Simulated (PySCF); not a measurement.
The aim was a calculation of F, charge -1, singlet (in this run its highest filled SCF level lies above zero, so its values depend strongly on the basis, on diffuse functions most of all) with PySCF with B3LYP/aug-cc-pVDZ, TDA.

The PySCF input:
```python
from pyscf import gto, scf, dft, tdscf

mol = gto.Mole()
mol.atom = '''
    F     0.000000    0.000000    0.000000
'''
mol.basis = 'aug-cc-pvdz'
mol.charge = -1
mol.spin = 0
mol.verbose = 4
mol.build()

mf = dft.RKS(mol)
mf.xc = 'b3lyp'
mf.max_cycle = 2
mf.kernel()
td = mf.TDA()
td.nstates = 5
td.kernel()
td.analyze()
```

It wrote (shortened):

```
       4 -> 9         0.15856
       5 -> 9        -0.28495
Excited State   3:      4.90986 eV    252.52 nm  f=0.0000
       3 -> 8         0.16516
       3 -> 9         0.28263
       4 -> 7        -0.25434
       4 -> 8        -0.38361
       5 -> 9         0.40600
Excited State   4:      5.16009 eV    240.28 nm  f=0.0000
       3 -> 7        -0.47472
       3 -> 8        -0.13067
       4 -> 7        -0.16984
       4 -> 8        -0.10388
       5 -> 7        -0.15589
       5 -> 8         0.43419
Excited State   5:      5.16009 eV    240.28 nm  f=0.0000
       3 -> 7         0.16316
       3 -> 8        -0.43338
       4 -> 8        -0.18369
       5 -> 7        -0.47317
       5 -> 8        -0.14547

** Transition electric dipole moments (AU) **
state          X           Y           Z        Dip. S.      Osc.
  1        -0.0000      0.0000      0.0000      0.0000      0.0000
  2         0.0000      0.0000     -0.0000      0.0000      0.0000
  3        -0.0000     -0.0000     -0.0000      0.0000      0.0000
  4        -0.0000      0.0000     -0.0000      0.0000      0.0000
  5        -0.0000      0.0000      0.0000      0.0000      0.0000

** Transition velocity dipole moments (imaginary part, AU) **
state          X           Y           Z        Dip. S.      Osc.
  1         0.0000     -0.0000      0.0000      0.0000      0.0000
  2         0.0000      0.0000     -0.0000      0.0000      0.0000
  3        -0.0000     -0.0000     -0.0000      0.0000      0.0000
  4        -0.0000      0.0000     -0.0000      0.0000      0.0000
  5        -0.0000      0.0000      0.0000      0.0000      0.0000

** Transition magnetic dipole moments (imaginary part, AU) **
state          X           Y           Z
  1         0.0000     -0.0000      0.0000
  2         0.0000     -0.0000      0.0000
  3         0.0000      0.0000      0.0000
  4        -0.0000     -0.0000     -0.0000
  5         0.0000     -0.0000     -0.0000
```

Task: Find the mistake and give the fix.

Result: The response ran on an unconverged SCF. The run doesn't converge: `WARN: Ground state SCF is not converged`. Mend: converge the SCF first.
```diff
 mf.xc = 'b3lyp'
-mf.max_cycle = 2
 mf.kernel()
```
The mended run converges to -99.87037 Eh.
